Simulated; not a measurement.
A set of 12 reactions (ligand exchange), with CCSD(T)/CBS values in kJ/mol:

```csv
reaction,ΔE
`[CH3][AlH][C](=N)[SeH]` + `[NH2][AlH2]` → `[CH3][AlH][NH][AlH2]` + `N=C[SeH]`,-85.2
`N=CB[SiH3]` + CH₃OH → `COB[SiH3]` + `C=N`,-149.8
`O[SiH2][SiH2]P` + `[AsH3]` → `O[SiH2][AsH2]` + `[SiH3]P`,-29.3
`O=C1OC1[SiH3]` + `NBO` → `OBN[SiH3]` + `O=C1CO1`,-50.9
`BOC=N` + `CS[SiH2]O` → `BO[SiH2]SC` + `N=CO`,-22.0
`F[C]1=[CH][GeH]1[SiH3]` + CH₃OH → `CO[SiH3]` + `F[C]1=[CH][GeH2]1`,-61.7
`[NH2][SnH]([OH])[SiH2]F` + `O=CO` → `O=CO[SiH2]F` + `[NH2][SnH2][OH]`,-74.3
`[SiH3][AlH][PH2]` + `C[SeH]` → `C[Se]P` + `[AlH2][SiH3]`,35.1
`CB[SiH](O)[SiH3]` + H₂Te → `CB[TeH]` + `O[SiH2][SiH3]`,-98.7
`BB(C)[SiH2]F` + NH₃ → `N[SiH2]F` + `BBC`,-80.5
`[CH3][In]([OH])[GaH2]` + H–F → `[CH3][In]([OH])[F]` + `[GaH3]`,1.2
`[SiH3]CC=S` + `[OH][Cd][OH]` → `[OH][Cd][O][SiH3]` + `CC=S`,-105.1
```

Calculated with an electronic-structure code (gas phase, PBE0-D4/def2-TZVP geometries, no zero-point term in ΔE). CCSD(T)/CBS adds triple-zeta CCSD(T) − MP2 to the extrapolated MP2 energy (def2 sets, frozen cores). This one scheme is used for every species. DFT in def2-TZVPP. B3LYP here is the variant with VWN-RPA as its local correlation; programs differ in this. Elements past krypton have def2 core potentials. For As, Cd, Ga, Ge, In, Se, Sn, Te outer-core shells are correlated without core-valence functions, which leaves a few kJ/mol of doubt a bond. Scalar relativity is left out up to krypton. One conformer a species, not always the lowest.

**Question.** Give the mean, mean absolute and largest difference (level minus CCSD(T)/CBS, kJ/mol) for: ωB97M-V, B2PLYP, PBE, r2SCAN, PBE0, B3LYP, HF/def2-TZVPP, MP2/def2-TZVPP, SCS-MP2/def2-TZVPP, CCSD(T)/def2-TZVPP, HF/def2-QZVPP, MP2/def2-QZVPP, SCS-MP2/def2-QZVPP, CCSD/CBS(def2). (Estimate.)

**Answer.** Computed: 
```
             level   mean  mean absolute  largest
           ωB97M-V   -1.7            3.2     -9.2
            B2PLYP   -3.0            3.4     -9.5
               PBE    9.1            9.7     24.7
            r2SCAN    1.5            3.8     -9.8
              PBE0    5.3            5.7     15.2
             B3LYP   -1.0            3.6    -10.4
     HF/def2-TZVPP  -13.4           14.2    -33.0
    MP2/def2-TZVPP   -3.6            3.9     -7.7
SCS-MP2/def2-TZVPP   -5.8            5.8    -10.2
CCSD(T)/def2-TZVPP   -0.8            2.3     -4.7
     HF/def2-QZVPP  -14.4           15.1    -33.2
    MP2/def2-QZVPP   -3.4            3.6     -9.6
SCS-MP2/def2-QZVPP   -5.7            5.7    -10.3
    CCSD/CBS(def2)   -1.5            2.0     -4.2
```

The largest T1 diagnostic in the set is 0.017, for `[OH][Cd][OH]` (customary mark 0.02).

CCSD(T)/CBS is a level of theory with its own doubt, and the functionals carry their triple-zeta basis error, so these figures describe this set and don't rank the functionals.

Wall times of runs on species here (2 to 14 atoms): PBE0-D4/def2-TZVPP single point (47 runs), 0.15 to 6 s each on 2 to 4 threads; B97M-V/def2-TZVPP single point (40 runs), 0.45 to 19 s each on 2 to 4 threads; MP2/def2-QZVPP single point (34 runs), 1.9 to 47 s each on 2 to 4 threads, plus one NVIDIA H100 GPU for 2 of the runs; PBE0-D4/def2-TZVP relaxation (47 runs), 0.76 s to 2.4 min each on 2 to 4 threads, plus one NVIDIA H100 GPU for 2 of the runs; CCSD(T)/def2-TZVPP single point (47 runs), 0.25 s to 13 min each on 2 to 4 threads, plus one NVIDIA H100 GPU for 3 of the runs; PBE0-D4/def2-TZVP vibrational analysis (40 runs), 1.2 s to 4 min each on 2 to 4 threads, plus one NVIDIA H100 GPU for one of the runs. They ran on various AMD EPYC, Arm Neoverse and Intel Xeon processors (where recorded). Some hosts and some GPUs were shared with other jobs. The program was a development build.
